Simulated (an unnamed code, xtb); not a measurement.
**Two structures of CH4AlBO**

Structure a: `O=B[CH2][AlH2]`, a singlet. Structure b: a singlet given by its coordinates. Both are isolated molecules in the gas phase, relaxed with B3LYP/6-31G*; the shapes shown needn't be the lowest conformers.

a (Å):

```xyz
8

C     1.9400    0.0786    0.2081
Al    1.6271    1.6085   -1.0167
B     0.7448   -0.0778    1.1373
O    -0.2443   -0.1354    1.8393
H     2.0722   -0.8433   -0.3717
H     2.8434    0.2557    0.8049
H     2.1163    3.0531   -0.5808
H     0.9074    1.3448   -2.4054
```

b (Å):

```yaml
atoms:
  - { symbol: C, position_ang: [-0.5833, -0.6586, -0.1958] }
  - { symbol: Al, position_ang: [0.8621, 0.6585, -0.1465] }
  - { symbol: B, position_ang: [-0.2534, -0.5715, 1.3799] }
  - { symbol: O, position_ang: [0.7608, 0.3273, 1.6016] }
  - { symbol: H, position_ang: [1.8661, 1.6723, -0.8355] }
  - { symbol: H, position_ang: [-0.7663, -1.1656, 2.2889] }
  - { symbol: H, position_ang: [-1.5952, -0.3436, -0.4765] }
  - { symbol: H, position_ang: [-0.4088, -1.6394, -0.6534] }
```

Close contacts (Å): C1–Al2 1.96, C1–B3 1.61, Al2–B3 2.26, Al2–O4 1.78, B3–O4 1.37, C1–H7 1.10, C1–H8 1.10, Al2–H5 1.58, B3–H6 1.20.

Task: Estimate E(b) − E(a) at the level CCSD(T)/def2-TZVP.

Result: Calculated at CCSD(T)/def2-TZVP: E(b) − E(a) = −10.9 kcal/mol, so structure b lies lower.

Level by level:

| level | geometry | E(b) − E(a) (kcal/mol) | departure from the last row (kcal/mol) | job, with rough time for the two |
| --- | --- | --- | --- | --- |
| GFN2-xTB | GFN2-xTB | −1.4 | +9.6 | optimisation |
| HF/STO-3G | GFN2-xTB | −9.3 | +1.7 | single point, 0.4 s |
| r2SCAN-D4/def2-SVP | GFN2-xTB | −9.2 | +1.7 | single point, 4.1 s |
| B3LYP/6-31G* | B3LYP/6-31G* | −8.8 | +2.1 | optimisation, 37 s |
| HF/def2-TZVP | B3LYP/6-31G* | −8.9 | +2.0 | part of the CCSD(T) run |
| MP2/def2-TZVP | B3LYP/6-31G* | −11.0 | 0.0 | part of the CCSD(T) run |
| CCSD(T)/def2-TZVP | B3LYP/6-31G* | −10.9 |  | single point, 58 s |

The levels shown agree on the order. The largest departure from CCSD(T)/def2-TZVP is that of GFN2-xTB, 9.6 kcal/mol.

With harmonic frequencies from B3LYP/6-31G* (ideal gas, rigid rotor, one conformer each, 298.15 K, 1 atm): on the last row, ΔE + ΔZPE = −9.4, ΔH = −10.0, ΔG = −8.5 kcal/mol.

The correlated steps freeze 8 core orbitals. Programs: unnamed code, xtb 6.7.1; the last row on 1 thread of AMD EPYC 7R43 64-Core Processor (Zen 3) on a shared host.
